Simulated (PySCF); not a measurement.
Work out the structure from these simulated measurements.

Elements present: C, F, H and O. Monoisotopic mass: 116.0637 u.

| Item | Value |
| --- | --- |
| UV, first state | lowest singlet excitation: 6.08 eV (204 nm, f = 0.007) [TDDFT PBE0/def2-SVPD] |
| 1H NMR | chemical shifts (computed TMS as zero) by class: 5.35 (1 H), 4.30 (1 H), 3.80 (3 H), 2.94 (1 H), 2.88 (1 H), 2.88 (1 H), 2.83 (1 H) ppm [GIAO PBE0/pcSseg-1] |
| 13C NMR | chemical shifts (computed TMS as zero) by class: 166.2 (1 C), 94.9 (1 C), 93.4 (1 C), 57.9 (1 C), 46.2 (1 C), 43.6 (1 C) ppm [GIAO PBE0/pcSseg-1] |
| UV, strongest line | among the 6 lowest singlet transitions: S4 at 6.90 eV (180 nm, f = 0.162) [TDDFT PBE0/def2-SVPD] |
| Rotational structure | rotational constants A, B, C: 4.841, 1.249, 1.099 GHz [GFN2-xTB] |
| Polarisability | 74.0 au [PBE0/def2-SVPD] |
| Dipole | 2.34 D [PBE0/def2-SVPD] |
| Triplet | lowest triplet excitation (Tamm–Dancoff): 4.48 eV [TDA PBE0/def2-SVPD] |

Electronic properties: PySCF, gas phase, density fitting. Levels stand in brackets. NMR shifts are as computed; neighbouring signals can stand in another order in a measured spectrum. The structure is a single GFN2-xTB conformer in the gas phase; no vibrational or solvent corrections. NMR values are class means; diastereotopic atoms form classes of their own.

Task: Which formula fits the mass and the elements?

Result: C6H9FO (calculated 116.0637). No other formula that holds each of these elements comes within 0.0003 u with a fitting electron parity and a possible valence count.

Task: Propose a structure and show how it fits.

Result: Numbering: `[CH3:1][O:2][C:3]1=[CH:4][CH2:5][C@H:6]([F:7])[CH2:8]1`. Its formula, C6H9FO, gives 2 degrees of unsaturation: 1 ring and 1 π bond in the structure found. 6 carbons fall into 6 classes; from least to most shielded: vinylic carbon bearing oxygen [C3] (166.2 ppm), alkene CH carbon [C4] (94.9 ppm), sp3 C–F carbon [C6] (93.4 ppm), methoxy carbon [C1] (57.9 ppm), allylic carbon [C8] (46.2 ppm), allylic carbon [C5] (43.6 ppm). Hydrogen classes from least to most shielded: 1 H on an sp3 C–F carbon, C6 (5.35 ppm), 1 H on an alkene CH carbon, C4 (4.30 ppm), 3 H on a methoxy carbon, C1 (3.80 ppm, a mean of values up to 0.5 ppm apart in this geometry), 1 H on an allylic carbon, C5 (2.94 ppm), 1 H on an allylic carbon, C8 (2.88 ppm), 1 H on an allylic carbon, C5 (2.88 ppm), 1 H on an allylic carbon, C8 (2.83 ppm). The optimised geometry has point group C1 and is an asymmetric top. Structure: `COC1=CC[C@H](F)C1`. Computed isomers that give other values at the same levels: `C=C[C@]1(F)CCCO1` (13C chemical shifts (computed TMS as zero) by class: 146.7 (1 C), 125.1 (1 C), 122.6 (1 C), 73.0 (1 C), 43.9 (1 C), 28.8 (1 C) ppm); `C=CC(C)(C)C(=O)F` (13C chemical shifts (computed TMS as zero) by class: 174.4 (1 C), 149.1 (1 C), 122.9 (1 C), 47.2 (1 C), 24.8 (2 C) ppm); `CCCC(=C=O)CF` (13C chemical shifts (computed TMS as zero) by class: 204.1 (1 C), 83.5 (1 C), 33.8 (1 C), 30.7 (1 C), 28.9 (1 C), 16.6 (1 C) ppm). The assignments are read from this structure; whether some other isomer fits the data as well wasn't checked. The mirror image fits equally.

Wall times with 17 atoms in the input: PBE0/pcSseg-1 NMR shielding (4 runs), 20 to 84 s each; TDDFT PBE0/def2-SVPD, 35 s. They ran on one thread of Arm Neoverse V2 (where recorded). Each time covers all that its run computed. Some hosts were shared with other jobs.
